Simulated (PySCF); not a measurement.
Gas-phase reaction: 3 CH₂FCF₃ + 3 C₄H₈ (1-butene) = 6 CH₃CHF₂ + 2 C₃H₃ (propargyl)

Method: PySCF energies plus ideal-gas RRHO corrections (1 bar). S°(298 K) at PBE0/def2-TZVP differs from the NASA 1993 table for C₄H₈ (1-butene) (-15 J/mol/K); whether the harmonic model or the table's entry is off was not settled. † marks an energy on the PBE0/def2-TZVP geometry and frequencies; other levels use their own. MP2 and CCSD(T) freeze the core. 6-31G* has spherical d functions here. Open shells (unrestricted): C₃H₃ (propargyl) (multiplicity 2); the rest are closed-shell singlets. B3LYP is the form with VWN-RPA correlation. MP2 isn't extrapolated to the basis-set limit; its ΔH°(298 K) is 514.3 kJ in def2-SVP and 482.4 kJ in def2-TZVPP. CCSD(T) isn't extrapolated to the basis-set limit. The harmonic model lacks anharmonicity and excited electronic states, which grow with temperature; levels with a mode under 35 cm⁻¹ are left out. Internal rotation in CH₂FCF₃, C₄H₈ (1-butene), CH₃CHF₂ is treated as a harmonic vibration of one conformer, which makes the entropy rough. Warning, large T1 diagnostic: C₃H₃ (propargyl) (CCSD(T)/def2-SVP†). Warning, spin contamination: C₃H₃ (propargyl) (CCSD(T)/def2-SVP†, HF/6-31G*, MP2/def2-SVP†, MP2/def2-TZVPP†).

```
level               ΔE electronic, kJ  ΔH°(298 K), kJ  ΔS°(298 K), J/K  ΔG°(1000 K), kJ
------------------  -----------------  --------------  ---------------  ---------------
B3LYP/6-31G*                      427             395              364               28
BLYP/def2-TZVP†                   316             282              368              -89
CCSD(T)/def2-SVP†                 480             446              368               75
HF/6-31G*                         323             280              372              -99
M06-2X/def2-TZVP†                 442             409              368               38
MP2/def2-SVP†                     548             514              368              143
MP2/def2-TZVPP†                   516             482              368              111
PBE0/def2-QZVP†                   419             385              368               14
PBE0/def2-TZVP                    423             390              368               19
ωB97M-V/def2-TZVP†                445             412              368               41
ωB97X-V/def2-TZVP†                450             416              368               45
```
ΔH° is lowest at HF/6-31G* and highest at MP2/def2-SVP†. No reference value is set beside these.
